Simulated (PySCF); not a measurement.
Isomers of C8H16N2, one GFN2-xTB conformer each. Single-point energies are computed at PBE0/pcSseg-1 (PySCF, gas phase, no added dispersion term), electronic only.

| SMILES | GFN2-xTB relative energy (kcal/mol) |
| --- | --- |
| C=CN1CCCN1C(C)C | 0.0 |
| C=CN(C)N(C=C)CCC | 22.4 |
| CC/C=N/N=C(CC)CC | 2.5 |
| CN/N=C(\C(C)C)C1CC1 | 14.3 |
| CC(C)(C)/C=N/NC1CC1 | 13.7 |

Conformers: `[CH2:1]=[CH:2][N:3]1[CH2:4][CH2:5][CH2:6][N:7]1[CH:8]([CH3:9])[CH3:10]` with C1–C2–N3–C4 26°, C6–N7–C8–C9 73°, C2–N3–C4–C5 145°, N3–C4–C5–C6 -18°, C4–C5–C6–N7 29°, C5–C6–N7–C8 96°; `[CH2:1]=[CH:2][N:3]([CH3:4])[N:5]([CH:6]=[CH2:7])[CH2:8][CH2:9][CH3:10]` with C1–C2–N3–C4 -14°, C2–N3–N5–C6 59°, N3–N5–C6–C7 9°, N3–N5–C8–C9 81°, N5–C8–C9–C10 177°; `[CH3:1][CH2:2]/[CH:3]=[N:4]/[N:5]=[C:6]([CH2:7][CH3:8])[CH2:9][CH3:10]` with C1–C2–C3–N4 119°, C3–N4–N5–C6 -97°, N5–C6–C7–C8 91°, N5–C6–C9–C10 102°; `[CH3:1][NH:2]/[N:3]=[C:4](\[CH:5]([CH3:6])[CH3:7])[CH:8]1[CH2:9][CH2:10]1` with C1–N2–N3–C4 160°, N3–C4–C5–C6 122°, N3–C4–C8–C9 19°; `[CH3:1][C:2]([CH3:3])([CH3:4])/[CH:5]=[N:6]/[NH:7][CH:8]1[CH2:9][CH2:10]1` with C5–N6–N7–C8 -16°, N6–N7–C8–C9 -140°.

Question: What does PBE0/pcSseg-1 give for the same structures?

Answer: 
```json
{"SMILES": "CC/C=N/N=C(CC)CC", "PBE0/pcSseg-1 E (Eh)": "-423.37566", "PBE0/pcSseg-1 (kcal/mol)": "0.0", "GFN2-xTB (kcal/mol)": "2.5", "point group": "C1"}
{"SMILES": "C=CN1CCCN1C(C)C", "PBE0/pcSseg-1 E (Eh)": "-423.36475", "PBE0/pcSseg-1 (kcal/mol)": "6.8", "GFN2-xTB (kcal/mol)": "0.0", "point group": "C1"}
{"SMILES": "CC(C)(C)/C=N/NC1CC1", "PBE0/pcSseg-1 E (Eh)": "-423.35713", "PBE0/pcSseg-1 (kcal/mol)": "11.6", "GFN2-xTB (kcal/mol)": "13.7", "point group": "C1"}
{"SMILES": "CN/N=C(\\C(C)C)C1CC1", "PBE0/pcSseg-1 E (Eh)": "-423.35576", "PBE0/pcSseg-1 (kcal/mol)": "12.5", "GFN2-xTB (kcal/mol)": "14.3", "point group": "C1"}
{"SMILES": "C=CN(C)N(C=C)CCC", "PBE0/pcSseg-1 E (Eh)": "-423.33813", "PBE0/pcSseg-1 (kcal/mol)": "23.5", "GFN2-xTB (kcal/mol)": "22.4", "point group": "C1"}
```

GFN2-xTB puts C=CN1CCCN1C(C)C lowest instead; measured from each level's own lowest isomer, the values differ by up to 6.8 kcal/mol (C=CN1CCCN1C(C)C: 0.0 against 6.8). As drawn, the lowest has a C=N bond, which the highest lacks; the highest has a C=C bond outside aromatic rings, which the lowest lacks. Neighbours under 2.5 kcal/mol apart (CC(C)(C)/C=N/NC1CC1 and CN/N=C(\C(C)C)C1CC1) can change places with a better method, another conformer or zero-point energy.

Question: Which frontier levels, dipoles and rotational constants go with these structures?

Answer: 
```json
{"SMILES": "CC/C=N/N=C(CC)CC", "HOMO (eV, PBE0/pcSseg-1)": "-6.55", "LUMO (eV)": "0.10", "dipole (D)": "1.96", "A, B, C (MHz)": "2431, 572.4, 497.8"}
{"SMILES": "C=CN1CCCN1C(C)C", "HOMO (eV, PBE0/pcSseg-1)": "-5.28", "LUMO (eV)": "1.20", "dipole (D)": "2.27", "A, B, C (MHz)": "1979, 1023, 847.7"}
{"SMILES": "CC(C)(C)/C=N/NC1CC1", "HOMO (eV, PBE0/pcSseg-1)": "-6.08", "LUMO (eV)": "0.73", "dipole (D)": "1.94", "A, B, C (MHz)": "2845, 624.2, 592.1"}
{"SMILES": "CN/N=C(\\C(C)C)C1CC1", "HOMO (eV, PBE0/pcSseg-1)": "-5.60", "LUMO (eV)": "0.64", "dipole (D)": "1.81", "A, B, C (MHz)": "1335, 1087, 727.3"}
{"SMILES": "C=CN(C)N(C=C)CCC", "HOMO (eV, PBE0/pcSseg-1)": "-5.65", "LUMO (eV)": "0.96", "dipole (D)": "1.85", "A, B, C (MHz)": "1727, 857.9, 735.6"}
```

Timing: 5 timed runs behind this (PBE0/pcSseg-1 NMR shielding; inputs of 26 atoms) took 59 s to 3.4 min of wall time each (median 75 s), on one thread of various Arm Neoverse processors (where recorded). Some hosts were shared with other jobs.
